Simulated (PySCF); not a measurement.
H8N3Si3, charge +1, singlet, at a GFN2-xTB geometry (a state made from the parent by changing its charge); MP2/STO-3G (PySCF).

This input is right and runs as meant.

Input for PySCF:
```python
from pyscf import gto, scf, mp

mol = gto.Mole()
mol.atom = '''
    N     0.622998   -1.540362    0.082508
    Si    1.739642   -0.325330   -0.188978
    N     1.114053    1.225504   -0.168911
    Si   -0.602852    1.733003    0.009285
    N    -1.496396    0.255264   -0.127573
    Si   -1.160190   -1.396052    0.273509
    H     0.950289   -2.494756    0.133325
    H     3.130920   -0.594439   -0.434348
    H     1.747636    2.003855   -0.284121
    H    -0.887524    2.576302   -1.144453
    H    -0.674031    2.357173    1.327842
    H    -2.470034    0.410446   -0.340960
    H    -1.738564   -2.265472   -0.742995
    H    -1.415671   -1.738631    1.670112
'''
mol.basis = 'sto-3g'
mol.charge = 1
mol.spin = 0
mol.verbose = 4
mol.build()

mf = scf.RHF(mol)
mf.kernel()

pt = mp.MP2(mf)
pt.kernel()
print('E(MP2) = %.10f' % pt.e_tot)
```

It converges to -1022.98449 Eh.

Edit:
```diff
 mol.atom = '''
-    N     0.622998   -1.540362    0.082508
-    Si    1.739642   -0.325330   -0.188978
-    N     1.114053    1.225504   -0.168911
-    Si   -0.602852    1.733003    0.009285
-    N    -1.496396    0.255264   -0.127573
-    Si   -1.160190   -1.396052    0.273509
-    H     0.950289   -2.494756    0.133325
-    H     3.130920   -0.594439   -0.434348
-    H     1.747636    2.003855   -0.284121
-    H    -0.887524    2.576302   -1.144453
-    H    -0.674031    2.357173    1.327842
-    H    -2.470034    0.410446   -0.340960
-    H    -1.738564   -2.265472   -0.742995
-    H    -1.415671   -1.738631    1.670112
+N     0.62299801   -1.54036233    0.08250806
+Si    1.73964170   -0.32533015   -0.18897763
+N     1.11405294    1.22550422   -0.16891072
+Si   -0.60285170    1.73300251    0.00928528
+N    -1.49639650    0.25526403   -0.12757313
+Si   -1.16019011   -1.39605226    0.27350873
+H     0.95028882   -2.49475643    0.13332461
+H     3.13092010   -0.59443914   -0.43434845
+H     1,74763573    2.00385493   -0.28412092
+H    -0.88752388    2.57630217   -1.14445312
+H    -0.67403132    2.35717295    1.32784228
+H    -2.47003439    0.41044644   -0.34095973
+H    -1.73856370   -2.26547213   -0.74299525
+H    -1.41567068   -1.73863140    1.67011209
 '''
```

Problem. Predict the outcome of the edited job.

Solution. A coordinate of atom 9 has a decimal comma. The run doesn't converge: `SCF not converged.`.

Edit:
```diff
 mol.atom = '''
-    N     0.622998   -1.540362    0.082508
-    Si    1.739642   -0.325330   -0.188978
-    N     1.114053    1.225504   -0.168911
-    Si   -0.602852    1.733003    0.009285
-    N    -1.496396    0.255264   -0.127573
-    Si   -1.160190   -1.396052    0.273509
-    H     0.950289   -2.494756    0.133325
-    H     3.130920   -0.594439   -0.434348
-    H     1.747636    2.003855   -0.284121
-    H    -0.887524    2.576302   -1.144453
-    H    -0.674031    2.357173    1.327842
-    H    -2.470034    0.410446   -0.340960
-    H    -1.738564   -2.265472   -0.742995
-    H    -1.415671   -1.738631    1.670112
+N     0.62299801   -1.54036233    0.08250806
+Si    1.73964170   -0.32533015   -0.18897763
+N     1.11405294    1.22550422   -0.16891072
+Si   -0.60285170    1.73300251    0.00928528
+N    -1.49639650    0.25526403   -0.12757313
+Si   -1.16019011   -1.39605226    0.27350873
+H     0.95028882   -2.49475643    0.13332461
+H     3.13092010   -0.59443914   -0.43434845
+Hh     1.74763573    2.00385493   -0.28412092
+H    -0.88752388    2.57630217   -1.14445312
+H    -0.67403132    2.35717295    1.32784228
+H    -2.47003439    0.41044644   -0.34095973
+H    -1.73856370   -2.26547213   -0.74299525
+H    -1.41567068   -1.73863140    1.67011209
 '''
```

Problem. What does the program do after this edit?

Solution. The element symbol of atom 9 was typed as Hh. The program stops before any SCF cycle: `RuntimeError: Unsupported atom symbol HH`.

Edit:
```diff
-pt = mp.MP2(mf)
+pt = mp.MP2(mf, frozen=36)
 pt.kernel()
```

Problem. Predict the outcome of the edited job.

Solution. `frozen` counts orbitals, but it was given the number of core electrons, 36, and there are only 35 occupied orbitals. The run stops with an error: `AssertionError`.

Edit:
```diff
 mol.atom = '''
-    N     0.622998   -1.540362    0.082508
-    Si    1.739642   -0.325330   -0.188978
-    N     1.114053    1.225504   -0.168911
-    Si   -0.602852    1.733003    0.009285
-    N    -1.496396    0.255264   -0.127573
-    Si   -1.160190   -1.396052    0.273509
-    H     0.950289   -2.494756    0.133325
-    H     3.130920   -0.594439   -0.434348
-    H     1.747636    2.003855   -0.284121
-    H    -0.887524    2.576302   -1.144453
-    H    -0.674031    2.357173    1.327842
-    H    -2.470034    0.410446   -0.340960
-    H    -1.738564   -2.265472   -0.742995
-    H    -1.415671   -1.738631    1.670112
+N     0.62299801   -1.54036233    0.08250806
+Si    1.73964170   -0.32533015   -0.18897763
+N     1.11405294    1.22550422   -0.16891072
+Si   -0.60285170    1.73300251    0.00928528
+N    -1.49639650    0.25526403   -0.12757313
+Si   -1.16019011   -1.39605226    0.27350873
+H     0.95028882   -2.49475643    0.13332461
+H     3.13092010   -0.59443914   -0.43434845
+H     1.74763573    2.00385493   -0.28412092
+H     1.74763573    2.00385493   -0.28412092
+H    -0.88752388    2.57630217   -1.14445312
+H    -0.67403132    2.35717295    1.32784228
+H    -2.47003439    0.41044644   -0.34095973
+H    -1.73856370   -2.26547213   -0.74299525
+H    -1.41567068   -1.73863140    1.67011209
 '''
```

Problem. What does the program do after this edit?

Solution. The line of atom 9 was pasted twice. The program stops before any SCF cycle: `RuntimeError: Electron number 71 and spin 0 are not consistent`.
